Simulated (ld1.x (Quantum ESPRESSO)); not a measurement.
**Plane-wave convergence, PAW potential for Br**

* Element: bromine (Br)
* Generator: ld1.x (Quantum ESPRESSO) 7.5
* Type: PAW
* Functional: Wu–Cohen
* Relativity: scalar-relativistic
* Frozen core: [Ar] 3d10
* Valence charge: 7
* Reference configuration: 4s2 4p5
* Partial waves: 4s (bound): rcut 1.00, rcutus 1.35 bohr; 4s channel at -0.7 Ry: rcut 1.00, rcutus 1.35 bohr; 4p (bound): rcut 1.80, rcutus 1.95 bohr; 4p channel at 0.75 Ry: rcut 1.80, rcutus 1.95 bohr
* Local potential: all-electron potential smoothed inside 1.10 bohr (lloc = -2)
* Core correction: Bessel-smoothed model core inside 0.70 bohr
* Augmentation charge: PSQ, inside the norm-conserving radii

The pseudo-atom Hamiltonian at the reference potential is diagonalised in spherical Bessel functions j_l(qr) that vanish at 20 bohr, with q² up to the cutoff. All-electron valence levels (Ry): 4s -1.4814, 4p -0.5774.

Q: How do the lowest levels (Ry) of each channel move with the cutoff, and are there ghosts?

A:

| cutoff (Ry) | s #1 | s #2 | p #1 | d #1 | d #2 | f #1 | Σ f·Δε (mRy) |
| --- | --- | --- | --- | --- | --- | --- | --- |
| 8 | -1.4104 | -0.0254 | -0.5429 | 0.0705 | 0.1489 | 0.1179 | 314.4 |
| 10 | -1.4283 | -0.0261 | -0.5615 | 0.0702 | 0.1458 | 0.1179 | 185.4 |
| 12 | -1.4466 | -0.0270 | -0.5708 | 0.0697 | 0.1422 | 0.1179 | 102.6 |
| 15 | -1.4615 | -0.0277 | -0.5759 | 0.0693 | 0.1383 | 0.1179 | 47.0 |
| 18 | -1.4750 | -0.0283 | -0.5769 | 0.0685 | 0.1325 | 0.1179 | 15.0 |
| 21 | -1.4789 | -0.0286 | -0.5772 | 0.0680 | 0.1291 | 0.1179 | 5.7 |
| 30 | -1.4806 | -0.0287 | -0.5773 | 0.0670 | 0.1231 | 0.1179 | 1.9 |
| 35 | -1.4807 | -0.0287 | -0.5774 | 0.0667 | 0.1212 | 0.1179 | 1.6 |
| 40 | -1.4810 | -0.0287 | -0.5774 | 0.0665 | 0.1203 | 0.1179 | 0.9 |
| 45 | -1.4812 | -0.0287 | -0.5774 | 0.0664 | 0.1200 | 0.1179 | 0.5 |
| 50 | -1.4813 | -0.0287 | -0.5774 | 0.0664 | 0.1198 | 0.1179 | 0.3 |
| 400 | -1.4814 | -0.0287 | -0.5774 | 0.0664 | 0.1197 | 0.1179 | 0.0 |

Result: no extra level below or beside the all-electron valence levels (s, p, d, f tested); 10 mRy is reached at 21 Ry and 1 mRy at 40 Ry.

Test run stopped at test 5 of 7 (negative rho).

The calculation behind this needed 3 s (wall time) on one thread (processor not recorded).
